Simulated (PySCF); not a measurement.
**How methods differ on the ionisation energy of Po³⁺**

Po³⁺ [Xe] 4f14 5d10 6s2 6p1 [6p1/2^1, M_J = 1/2] → Po⁴⁺ [Xe] 4f14 5d10 6s2, as a difference of total energies. Calculation: PySCF 2.14, in x2c-TZVPPall-2c; the two-component X2C-1e Hamiltonian. Correlated levels: [Kr] 4d10 4f14 frozen; the 24 highest virtual spinors dropped. "Screened" scales the spin-orbit matrix elements by Boettger's factors to mimic the two-electron term; Breit and QED terms are absent.

```json
{"method": "GHF (spin-free)", "ionisation energy (eV)": "34.245"}
{"method": "GMP2 (spin-free)", "ionisation energy (eV)": "34.670"}
{"method": "GHF (screened spin-orbit)", "ionisation energy (eV)": "36.836"}
{"method": "GMP2 (screened spin-orbit)", "ionisation energy (eV)": "37.184"}
```

Task: How much does correlation contribute at GMP2 (screened spin-orbit)?

Result: 37.184 − (36.836) = 0.348 eV, measured against GHF (screened spin-orbit).

The spin-free rows lack the spin-orbit shift.

Errors of the correlated levels include the incompleteness of this basis and the frozen core.

For comparison: 36 ± 1.7 eV (theoretical estimate listed by NIST; NIST Atomic Spectra Database, ionization energies).
